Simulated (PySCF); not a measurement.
Species: Sn(SH)Me3, C3H10SSn.
Structure used (PBE0-D3(BJ)/def2-SVP), in Å, numbered top down from 1:
```xyz
15
C3H10SSn angstrom
Sn    -0.0249    0.0564    0.2386
S     -0.0799    0.1370    2.6791
H      0.4715   -1.0868    2.8319
C      2.0223    0.0528   -0.4199
H      2.0673    0.1732   -1.5127
H      2.5158   -0.8908   -0.1477
H      2.5621    0.8846    0.0537
C     -1.0424    1.8499   -0.3536
H     -1.1604    1.8761   -1.4465
H     -0.4660    2.7309   -0.0384
H     -2.0360    1.8872    0.1141
C     -1.0759   -1.7066   -0.4050
H     -2.0794   -1.7161    0.0423
H     -0.5376   -2.6119   -0.0909
H     -1.1693   -1.7122   -1.5011
```

Theory: PBE0-D3(BJ)/def2-SVP geometry optimisation, gas phase, def2 core potentials past Kr in PySCF 2.14.0.

**Question.** Which atoms are bound to Sn1, and at what distances?

**Answer.** 4 atoms: C8 2.145 Å, C4 2.151 Å, C12 2.151 Å, S2 2.442 Å. The nearest atom not counted as bound is H13, at 2.72 Å (others tie with it).

**Question.** List the angles at Sn1.

**Answer.** 
```json
{"angle": "C4–Sn1–C12", "degrees": "111.8", "distance of the outer atoms (Å)": "3.56"}
{"angle": "C8–Sn1–C12", "degrees": "111.8", "distance of the outer atoms (Å)": "3.56"}
{"angle": "C4–Sn1–C8", "degrees": "111.6", "distance of the outer atoms (Å)": "3.55"}
{"angle": "S2–Sn1–C4", "degrees": "109.1", "distance of the outer atoms (Å)": "3.75"}
{"angle": "S2–Sn1–C12", "degrees": "108.4", "distance of the outer atoms (Å)": "3.73"}
{"angle": "S2–Sn1–C8", "degrees": "103.7", "distance of the outer atoms (Å)": "3.61"}
```

**Question.** What is the shape at Sn1?

**Answer.** Distorted tetrahedral: angles from 103.7° to 111.8°; τ4 = (360° − α − β)/141° = 0.97 with α and β the two widest (0 for a square, 1 for a tetrahedron).

**Question.** What are the other bond lengths?

**Answer.** S2–H3 1.351 Å; C4–H5 and 8 like bonds 1.099 Å.

Point group: near Cs, missed by 0.25 Å at most; the miss may be what the optimiser left on a soft mode. Charge 0, singlet. Stationary, but not proved a minimum.

On an Intel Xeon at 2.50 GHz with one thread, no GPU (shared host), this took 2.8 min wall, 2.4 min CPU and 0.57 GiB of memory at its peak. These figures are those of the optimisation.
